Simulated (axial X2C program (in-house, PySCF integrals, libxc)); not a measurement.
Db: configurations by level of theory

Computed with an in-house all-electron X2C program for linear molecules (integrals from PySCF), basis dyall-cv3z (cores contracted in-house), spin-free (one-electron X2C) and two-component (2c, atomic mean-field Coulomb and Gaunt terms). Energies in eV from the lowest row of each column (rows without correlated energies are left out; n/a marks j-coupled starts, which PBE0 does not hold); electrons by l are Mulliken totals of the Hartree–Fock solution, and PBE0 can relax to another configuration under the same block occupation. Coupled cluster uses truncated natural virtuals with an MP2 remainder. Frozen shells in the correlated columns: 5 s, 4 p, 3 d, 2 f.

The low spin-free determinants:

| electrons by l | M_S, M_L | HF | MP2 | CCSD(T) | PBE0 |
| --- | --- | --- | --- | --- | --- |
| s14 p30 d33 f28 | 3/2, 3 | 0.02 | 0.00 | 0.00 | 0.11 |
| s14 p30 d33 f28 | 3/2, 2 | 0.00 | 0.03 | 0.01 | 0.00 |
| s14 p30 d33 f28 | 3/2, 0 | 0.11 | 0.15 | 0.09 | 0.02 |
| s14 p30 d33 f28 | 3/2, 1 | 0.43 | 0.30 | 0.20 | 0.21 |
| s13.9 p30 d33.1 f28 | 3/2, 1 | 0.41 | 0.42 | 0.30 | 0.23 |
| s14 p30 d33 f28 | 3/2, 0 | 0.61 | 0.48 | 0.40 | 0.36 |

And the two-component ones:

```json
{"electrons by l": "s14 p30 d33 f28", "2M_J": "3", "HF": "0.11", "MP2": "0.00", "CCSD(T)": "0.00", "PBE0": "0.00"}
{"electrons by l": "s14 p30 d33 f28", "2M_J": "1", "HF": "0.22", "MP2": "0.15", "CCSD(T)": "0.08", "PBE0": "0.06"}
{"electrons by l": "s13.9 p31 d32.1 f28", "2M_J": "5", "HF": "0.00", "MP2": "0.61", "CCSD(T)": "0.66", "PBE0": "1.10"}
```

Tabulated ground level (NIST Atomic Spectra Database, from theory): J = 3/2; in such heavy atoms levels mix terms and configurations.

Spin-free rows of one term, and 2c rows of one J level, should be degenerate; broken spherical symmetry, the missing current term of PBE0 and determinants that mix terms or J levels spread them. The search is wide but not exhaustive and can miss a configuration; gaps between s and d configurations can be off by some tenths of an eV with this basis and core.

The run took 12 min on 1 thread of Intel(R) Xeon(R) Platinum 8259CL CPU @ 2.50GHz (Skylake/Cascade Lake), on a shared host.
